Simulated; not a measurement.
Ideal-gas functions of C₃H₄ClIn (`ClC1=[CH][InH][CH2]1`) at 500 K and 1 bar, from a frequency run at PBE0-D4/def2-TZVP.

Molar mass 190.34 g/mol, point group Cs (symmetry number 1), electronic degeneracy 1, moments of inertia 49.295, 540.613, 586.745 u Å². Harmonic wavenumbers (cm⁻¹, unscaled): 97, 263, 287, 407, 417, 429, 504, 598, 650, 784, 871, 978, 1044, 1093, 1170, 1444, 1577, 1868, 3080, 3131, 3211.

Use S(trans) = R[1.5 ln M + 2.5 ln T − 1.1517]; rotational temperatures θ = 24.2544 K / I; S(rot) = R[ln(√π/σ · √(T³/θAθBθC)) + 1.5]; for each mode x = 1.438777 ν̃/T, S = R[x/(eˣ − 1) − ln(1 − e⁻ˣ)] and H = RT x/(eˣ − 1); 1 cm⁻¹ = 0.0119627 kJ/mol; R = 8.31446 J/(mol·K).

Question: By hand: the entropy, in J/(mol·K).

Answer: Translation 185.1. Rotation: θ = 0.492, 0.0449, 0.0413 K, giving 123.8. Vibration, mode by mode: 18.95, 10.83, 10.14, 7.46, 7.28, 7.07, 5.92, 4.76, 4.22, 3.12, 2.56, 2.01, 1.73, 1.54, 1.29, 0.68, 0.50, 0.25, 0.01, 0.01, 0.01, in all 90.3. Electronic 0.0. Sum 399.2 J/(mol·K).

Question: By hand: H − E and G − E in kJ/mol, counted from the electronic energy.

Answer: Zero-point energy ½ × 23903 × 0.0119627 = 143.0; thermal vibration 25.4; translation, rotation and pV give 4 RT = 16.6. H − E = 185.0 kJ/mol, and G − E = 185.0 − 500 × 399.2/1000 = -14.6 kJ/mol.

Vibration gives 23 % of the entropy, 19.0 J/(mol·K) of it from the mode under 150 cm⁻¹: soft modes count most, and the harmonic formula is weakest for them.

Wall times of runs on this molecule (9 atoms): PBE0-D4/def2-TZVP relaxation, 59 s; PBE0-D4/def2-TZVP vibrational analysis, 3.5 min. They ran on 4 threads of AMD EPYC 7R43. The hosts were shared, so the times are rough. The program was a development build.
